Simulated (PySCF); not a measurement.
Competing steps

Reactants: CH₅BFN ([CH3][B]([NH2])[F]) (brackets give SMILES or just the links). Saddle points were found for several chosen steps; others may exist. Gas-phase electronic energies, without zero-point energy, by CCSD(T) at an estimated basis limit (MP2 extrapolated from triple and quadruple zeta, plus CCSD(T) − MP2 in triple zeta); PySCF 2.14 with density fitting (its default auxiliary sets; JK sets also for MP2 and CCSD(T)), def2-TZVPP and QZVPP, frozen cores, on PBE0-D4/def2-TZVP structures. Extrapolation: Hartree–Fock as exp(−7.88 √X), correlation as X^−2.97. No counterpoise correction.

Question: Rank the steps by the energy of their saddle points, lowest first, and give each saddle's height above the lowest. (An estimate is asked for; the value comes from the calculation.)
A. 1,2-elimination, to CH₂BF ([CH2][B][F]) + NH₃, still joined by a dative B–N bond (breaks or loosens B–N, C–H; forms H–N)
B. 1,2-elimination, to BNHF ([NH][B][F]) + CH₄ (breaks or loosens B–C, H–N; forms C–H)

Answer: By the calculation: A (0.0 kJ/mol), B (13.7 kJ/mol). Heights count from the lowest.

The lowest of these saddles lies at 342.7 kJ/mol relative to the reactant.

Question: Does the lowest of these saddles lead to the lowest end structure (the products still in contact)? (Judge from chemistry; the calculation decides.)

Answer: Computed: No: the step over a higher saddle ends lower. Relative to the reactant, the ends lie at 226.9 (CH₂BF ([CH2][B][F]) + NH₃); 195.3 (BNHF ([NH][B][F]) + CH₄) kJ/mol.

T1 diagnostic: at most 0.013.

For scale, one of the runs: CCSD(T)/def2-TZVPP, 194 basis functions, launched by `OMP_NUM_THREADS=4 python run.py`. The run took 4.1 min on 4 CPU threads of a Oxide Virtual Turin-like (shared host), with 2.5 GiB of host memory at its peak.
